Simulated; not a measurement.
Reactions of Cl₃Sc, SMILES `[Cl][Sc]([Cl])[Cl]`.

Program: an electronic-structure code. Geometries: PBE0-D4/def2-TZVP. ΔE: electronic, gas phase. CCSD(T)/CBS adds triple-zeta CCSD(T) − MP2 to the extrapolated MP2 energy (def2 sets, frozen cores). This one scheme is used for every species. Functionals use def2-TZVPP. For Mg, Sc outer-core shells are correlated without core-valence functions, which leaves a few kJ/mol of doubt a bond. Scalar relativity is left out up to krypton. Each species was taken in one conformer, which may not be the lowest.

| reaction | CCSD(T)/CBS(def2) (kJ/mol) |
| --- | --- |
| `[Cl][Sc]([Cl])[Cl]` + NH₃ → `[NH2][Sc]([Cl])[Cl]` + HCl | 99 |
| `[Cl][Sc]([Cl])[Cl]` + `O[SiH3]` → `[SiH3][O][Sc]([Cl])[Cl]` + HCl | 3 |
| `[Cl][Sc]([Cl])[Cl]` + H–F → `[F][Sc]([Cl])[Cl]` + HCl | ? |
| `[Cl][Sc]([Cl])[Cl]` + `CN([SiH3])[SiH2]O` → `[OH][Sc]([Cl])[Cl]` + `CN([SiH3])[SiH2]Cl` | 23 |
| `[Cl][Sc]([Cl])[Cl]` + CH₄ → `[CH3][Sc]([Cl])[Cl]` + HCl | 231 |
| `[Cl][Sc]([Cl])[Cl]` + `NB(O)O` → `[NH2][Sc]([Cl])[Cl]` + `OB(O)Cl` | 103 |
| `[Cl][Sc]([Cl])[Cl]` + `C[CH2][Mg][O]C` → `C[O][Sc]([Cl])[Cl]` + `C[CH2][Mg][Cl]` | -66 |
| `[Cl][Sc]([Cl])[Cl]` + H₂O → `[OH][Sc]([Cl])[Cl]` + HCl | ? |
| `[Cl][Sc]([Cl])[Cl]` + CH₃OH → `C[O][Sc]([Cl])[Cl]` + HCl | 16 |
| `[Cl][Sc]([Cl])[Cl]` + `O[SiH](O)C[SiH2]F` → `[F][Sc]([Cl])[Cl]` + `O[SiH](O)C[SiH2]Cl` | ? |

Q: Fill in the missing values. (An estimate is asked.)

A: The calculation gave: `[Cl][Sc]([Cl])[Cl]` + H–F → `[F][Sc]([Cl])[Cl]` + HCl: -6.5 kJ/mol; `[Cl][Sc]([Cl])[Cl]` + H₂O → `[OH][Sc]([Cl])[Cl]` + HCl: +31.8 kJ/mol; `[Cl][Sc]([Cl])[Cl]` + `O[SiH](O)C[SiH2]F` → `[F][Sc]([Cl])[Cl]` + `O[SiH](O)C[SiH2]Cl`: +27.2 kJ/mol.

Largest T1 diagnostic: 0.015, for `[F][Sc]([Cl])[Cl]`.

Wall-clock times of runs on species here (2 to 14 atoms): PBE0-D4/def2-TZVPP single point (22 runs), 0.15 to 16 s each on 2 to 4 threads, plus one NVIDIA H100 GPU for 3 of the runs; PBE0-D4/def2-TZVP vibrational analysis (19 runs), 0.8 s to 4 min each on 2 to 4 threads. They ran on various AMD EPYC and Arm Neoverse processors (where recorded). Some hosts and some GPUs were shared, and the program was a development build.
